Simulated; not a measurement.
Reactions of `C#CNCN`.

Program: an electronic-structure code. Geometries: PBE0-D4/def2-TZVP. ΔE: electronic, gas phase. CBS: MP2 limit from def2 TZ/QZ plus the TZ coupled-cluster correction, frozen cores. This one scheme is used for every species. DFT in def2-TZVPP. One conformer a species, not always the lowest.

```csv
reaction,HF/CBS(def2) (eV),PBE0-D4 (eV),B2PLYP (eV),CCSD(T)/CBS(def2) (eV)
`C#CNCN` + NH₃ → `C#CN` + `NCN`,0.10,0.13,0.14,0.15
`C#CNCN` + `N[SiH3]` → `NCN[SiH3]` + `C#CN`,0.11,0.10,0.12,0.11
`C#CNCN` + `N=CS` → `NC/N=C/S` + `C#CN`,-0.04,-0.06,-0.06,-0.07
`C#CNCN` + `BS` → `BSC#C` + `NCN`,1.05,0.28,0.45,0.33
```

Largest T1 diagnostic: 0.015, for `BS`.

Wall times of runs on species here: CCSD(T)/def2-TZVPP single point (10 runs), 1.5 s to 1.9 min each. They ran on 2 to 4 threads of various AMD EPYC, Arm Neoverse and Intel Xeon processors (where recorded). Some shared hosts; development build.
